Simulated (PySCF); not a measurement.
# ¹⁹F chemical shifts

- GFN2-xTB structure
- σ from GIAO-PBE0/pcSseg-1
- code: PySCF 2.14
- equivalent nuclei averaged, no solvent model, non-relativistic Hamiltonian, single conformer

Shieldings were converted by a linear fit to measured shifts: ¹⁹F: δ = 146.13 − 0.903σ +14.6 on sp3 carbon (rms 6.0 ppm, 223 shifts, 7.0 ppm with the 5 outliers that the fit left out vs CFCl3, solution or neat liquid). Occasional misses reach two or three times the rms, and more in compound classes unlike the fitted ones.

Problem. Give the ¹⁹F shifts of `O[SiH2]/C(=C/CF)CCF`, `C[C@@H](O[SiH3])[C@@H]1[C@H](F)[C@@H]1F`.

Solution. 
```json
{"compound": "[OH:1][SiH2:2]/[C:3](=[CH:4]/[CH2:5][F:6])[CH2:7][CH2:8][F:9]", "environment": "F9: fluorine on an sp3 carbon", "δ (ppm)": "-212.9"}
{"compound": "[OH:1][SiH2:2]/[C:3](=[CH:4]/[CH2:5][F:6])[CH2:7][CH2:8][F:9]", "environment": "F6: fluorine on an sp3 carbon", "δ (ppm)": "-227.2"}
{"compound": "[CH3:1][C@@H:2]([O:3][SiH3:4])[C@@H:5]1[C@H:6]([F:7])[C@@H:8]1[F:9]", "environment": "F7: fluorine on an sp3 carbon", "δ (ppm)": "-235.8"}
{"compound": "[CH3:1][C@@H:2]([O:3][SiH3:4])[C@@H:5]1[C@H:6]([F:7])[C@@H:8]1[F:9]", "environment": "F9: fluorine on an sp3 carbon", "δ (ppm)": "-241.9"}
```

Problem. Match the shifts -51.2, -67.7, -199.2 ppm to `F[C@@H]1C[Si@H](O[SiH3])C[SiH2]1`, `Fc1cccc(F)n1`, `FC(F)(F)c1pccs1`.

Solution. -51.2: FC(F)(F)c1pccs1 (fluorine of a CF3 group); -67.7: Fc1cccc(F)n1 (aryl fluorine); -199.2: F[C@@H]1C[Si@H](O[SiH3])C[SiH2]1 (fluorine on an sp3 carbon).

Cost: 5 timed runs behind this (PBE0/pcSseg-1 NMR shielding; inputs of 11 to 19 atoms) took 26 to 84 s of wall time each (median 74 s), on one thread of Arm Neoverse N1 or Arm Neoverse V1 (where recorded). Some hosts were shared, so the times are rough.
